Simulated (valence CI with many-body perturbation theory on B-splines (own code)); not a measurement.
# E1 transitions of Mc82+

Computed by valence CI with perturbative core correlation (CI+MBPT): five valence electrons over a frozen Dirac-Fock core [Ar] 3d10, radial functions for each j: 11 s, 11 p, 10 d, 8 f, 5 g, 2 h, with the one-electron correlation potential Σ1, the two-electron term Σ2, the three-electron term Σ3, Breit, model QED; selected CI, second order for the rest, scaled by the run's own slope (own B-spline code, finite nucleus).

The last digits are not significant, and no measured levels were compared; by estimate large intervals hold to a few tenths of a per cent, small ones and those within an open d or f shell to about a per cent. Among the levels kept, up to 2300 cm⁻¹ of a level comes from second order outside the variational space, and about a tenth of that is noise between levels of different J, which matters for small intervals. The start configuration was taken from a lighter ion of the sequence.

Lines 51 to 100 of 600 in falling wavelength, among levels below 21134 × 10³ cm⁻¹, chosen from the strongest by gf and those to the six lowest levels. Wavelengths and rates use the calculated energies. Electric multipoles are in the length gauge, E1 and E2 with the static RPA response of the core. Weak lines are less certain than strong ones. Lines between different terms over intervals too small for the method are left out, as are lines whose strength nearly cancels. The highest levels of a list are the least certain.

Levels are named by their leading jj configuration (3d3/2^4 stands for four electrons in 3d with j = 3/2), which in mixed levels can hold well under half, so a name can repeat and another be missing. Letters in brackets count levels of one name in rising energy.

```
λ vac (nm)                               Upper                               Lower   A (s⁻¹)  S (a.u.)
     5.622  (4s 4p1/2^2 4d3/2 4f5/2) J=5/2 [a]  (4s^2 4p1/2 4d3/2 4f5/2) J=5/2 [a]  5.58e+10  2.94e-02
     5.621      (4s 4p1/2^2 4p3/2 4d3/2) J=7/2      (4s^2 4p1/2 4p3/2 4d3/2) J=7/2  4.73e+10  3.32e-02
     5.620          (4s 4p1/2^2 4p3/2^2) J=5/2          (4s^2 4p1/2 4p3/2^2) J=3/2  5.18e+10  2.72e-02
     5.619  (4s 4p1/2^2 4d3/2 4f7/2) J=9/2 [a]  (4s^2 4p1/2 4d3/2 4f7/2) J=7/2 [a]  3.92e+10  3.44e-02
     5.619  (4s 4p1/2^2 4d3/2 4f7/2) J=7/2 [a]  (4s^2 4p1/2 4d3/2 4f7/2) J=7/2 [a]  4.23e+10  2.96e-02
     5.616  (4s 4p1/2^2 4p3/2 4f7/2) J=5/2 [a]  (4s^2 4p1/2 4p3/2 4f7/2) J=7/2 [b]  3.57e+10  1.87e-02
     5.602  (4s 4p1/2^2 4p3/2 4f5/2) J=7/2 [b]  (4s^2 4p1/2 4d3/2 4d5/2) J=7/2 [b]  2.83e+10  1.97e-02
     5.599  (4s 4p1/2^2 4p3/2 4d5/2) J=5/2 [a]  (4s^2 4p1/2 4p3/2 4d5/2) J=3/2 [a]  5.62e+10  2.92e-02
     5.590      (4s 4p1/2^2 4d3/2 4d5/2) J=9/2      (4s^2 4p1/2 4d3/2 4d5/2) J=9/2  4.74e+10  4.08e-02
     5.589  (4s 4p1/2^2 4p3/2 4d5/2) J=7/2 [b]  (4s^2 4p1/2 4p3/2 4d5/2) J=5/2 [b]  2.80e+10  1.93e-02
     5.586          (4s 4p1/2^2 4d5/2^2) J=1/2          (4s^2 4p1/2 4d5/2^2) J=1/2  1.16e+11  1.99e-02
     5.577  (4s 4p1/2^2 4d3/2 4f7/2) J=9/2 [a]  (4s^2 4p1/2 4d3/2 4f7/2) J=9/2 [a]  5.38e+10  4.61e-02
     5.577  (4s 4p1/2^2 4d3/2 4f7/2) J=7/2 [a]  (4s^2 4p1/2 4d3/2 4f7/2) J=9/2 [a]  4.34e+10  2.97e-02
     5.573  (4s 4p1/2^2 4d3/2 4f7/2) J=5/2 [a]  (4s^2 4p1/2 4d3/2 4f7/2) J=5/2 [a]  4.05e+10  2.07e-02
     5.561  (4s 4p1/2^2 4d3/2 4d5/2) J=5/2 [a]  (4s^2 4p1/2 4d3/2 4d5/2) J=7/2 [a]  3.57e+10  1.82e-02
     5.554  (4s 4p1/2^2 4d3/2 4f5/2) J=7/2 [a]      (4s^2 4p1/2 4d3/2 4f5/2) J=9/2  9.63e+10  6.52e-02
     5.528      (4s 4p1/2^2 4p3/2 4d5/2) J=1/2  (4s^2 4p1/2 4p3/2 4d5/2) J=3/2 [b]  9.67e+10  1.61e-02
     5.494     (4s 4p1/2^2 4d3/2 4f7/2) J=11/2     (4s^2 4p1/2 4d3/2 4f7/2) J=11/2  5.66e+10  5.56e-02
     5.486  (4s 4p1/2^2 4d3/2 4f5/2) J=5/2 [b]  (4s^2 4p1/2 4d3/2 4f5/2) J=7/2 [a]  7.48e+10  3.66e-02
     5.484  (4s 4p1/2^2 4p3/2 4d5/2) J=3/2 [b]      (4s^2 4p1/2 4p3/2 4d5/2) J=1/2  4.82e+10  1.57e-02
     5.482  (4s 4p1/2^2 4p3/2 4f7/2) J=5/2 [a]  (4s^2 4p1/2 4p3/2 4f7/2) J=7/2 [a]  3.22e+10  1.57e-02
     5.480          (4s 4p1/2^2 4d3/2^2) J=5/2          (4s^2 4p1/2 4d3/2^2) J=5/2  6.60e+10  3.21e-02
     5.464  (4s 4p1/2^2 4d3/2 4f7/2) J=7/2 [b]  (4s^2 4p1/2 4d3/2 4f7/2) J=5/2 [a]  3.81e+10  2.45e-02
     5.461          (4s 4p1/2^2 4p3/2^2) J=1/2          (4s^2 4p1/2 4p3/2^2) J=1/2  1.16e+11  1.86e-02
     5.445  (4s 4p1/2^2 4p3/2 4f5/2) J=3/2 [b]      (4s^2 4p1/2 4p3/2 4f5/2) J=1/2  4.30e+10  1.37e-02
     5.444  (4s 4p1/2^2 4p3/2 4d5/2) J=3/2 [b]  (4s^2 4p1/2 4p3/2 4d5/2) J=3/2 [b]  6.57e+10  2.09e-02
     5.423          (4s 4p1/2^2 4d5/2^2) J=3/2          (4s^2 4p1/2 4d5/2^2) J=5/2  1.04e+11  3.27e-02
     5.415  (4s 4p1/2^2 4d3/2 4f7/2) J=9/2 [b]     (4s^2 4p1/2 4d3/2 4f7/2) J=11/2  9.17e+10  7.18e-02
     5.408  (4s 4p1/2^2 4d3/2 4f7/2) J=5/2 [b]      (4s^2 4p1/2 4d3/2 4f7/2) J=3/2  4.06e+10  1.90e-02
     5.404  (4s 4p1/2^2 4p3/2 4d5/2) J=3/2 [a]  (4s^2 4p1/2 4p3/2 4d5/2) J=5/2 [a]  8.69e+10  2.71e-02
     5.352  (4s 4p1/2^2 4p3/2 4f7/2) J=5/2 [b]      (4s^2 4p1/2 4p3/2 4f7/2) J=3/2  7.96e+10  3.61e-02
     5.352  (4s 4p1/2^2 4d3/2 4f5/2) J=7/2 [b]  (4s^2 4p1/2 4d3/2 4f5/2) J=7/2 [a]  5.19e+10  3.14e-02
     5.337          (4s 4p1/2^2 4d5/2^2) J=7/2          (4s^2 4p1/2 4d5/2^2) J=9/2  1.05e+11  6.31e-02
     5.332  (4s 4p1/2^2 4d3/2 4d5/2) J=7/2 [b]      (4s^2 4p1/2 4d3/2 4d5/2) J=9/2  8.31e+10  4.97e-02
     5.316  (4s 4p1/2^2 4p3/2 4d5/2) J=7/2 [a]      (4s^2 4p1/2 4p3/2 4d5/2) J=9/2  4.21e+10  2.50e-02
     5.316  (4s 4p1/2^2 4d3/2 4f7/2) J=7/2 [b]  (4s^2 4p1/2 4d3/2 4f7/2) J=9/2 [a]  4.50e+10  2.67e-02
     5.306  (4s 4p1/2^2 4p3/2 4f7/2) J=5/2 [b]  (4s^2 4p1/2 4p3/2 4f7/2) J=5/2 [b]  7.06e+10  3.12e-02
     5.296     (4s 4p1/2^2 4d3/2 4f7/2) J=11/2  (4s^2 4p1/2 4d3/2 4f7/2) J=9/2 [a]  1.77e+10  1.55e-02
     5.294      (4s 4p1/2^2 4d3/2 4f5/2) J=9/2      (4s^2 4p1/2 4d3/2 4f5/2) J=9/2  6.79e+10  4.97e-02
     5.257          (4s 4p1/2^2 4d5/2^2) J=7/2          (4s^2 4p1/2 4d5/2^2) J=7/2  3.78e+10  2.17e-02
     5.238  (4s 4p1/2^2 4p3/2 4f7/2) J=7/2 [b]  (4s^2 4p1/2 4p3/2 4f7/2) J=9/2 [b]  8.73e+10  4.96e-02
     5.233  (4s 4p1/2^2 4p3/2 4f5/2) J=7/2 [b]      (4s^2 4p1/2 4p3/2 4f5/2) J=9/2  1.11e+11  6.29e-02
     5.227  (4s 4p1/2^2 4p3/2 4d5/2) J=5/2 [b]  (4s^2 4p1/2 4p3/2 4d5/2) J=7/2 [b]  1.14e+11  4.83e-02
     5.204  (4s 4p1/2^2 4p3/2 4f7/2) J=7/2 [b]  (4s^2 4p1/2 4p3/2 4f7/2) J=7/2 [b]  4.81e+10  2.68e-02
     5.196  (4s 4p1/2^2 4d3/2 4f7/2) J=5/2 [b]  (4s^2 4p1/2 4d3/2 4f7/2) J=7/2 [a]  3.87e+10  1.61e-02
     5.188            (4s 4p1/2 4p3/2^3) J=1/2                (4s^2 4p3/2^3) J=3/2  1.09e+11  1.50e-02
     5.182  (4s 4p1/2^2 4p3/2 4f7/2) J=9/2 [b]     (4s^2 4p1/2 4p3/2 4f7/2) J=11/2  1.13e+11  7.75e-02
     5.168        (4s 4p1/2 4p3/2^3) J=3/2 [b]                (4s^2 4p3/2^3) J=3/2  7.29e+10  1.99e-02
     5.147  (4s 4p1/2^2 4d3/2 4d5/2) J=5/2 [b]  (4s^2 4p1/2 4d3/2 4d5/2) J=7/2 [a]  5.32e+10  2.15e-02
     5.141  (4s 4p1/2^2 4p3/2 4d5/2) J=5/2 [b]  (4s^2 4p1/2 4p3/2 4d5/2) J=5/2 [b]  4.06e+10  1.63e-02
```

The run behind this took 4.6 min (wall time) on one thread of Arm Neoverse V1. The host was shared, so the time is rough.
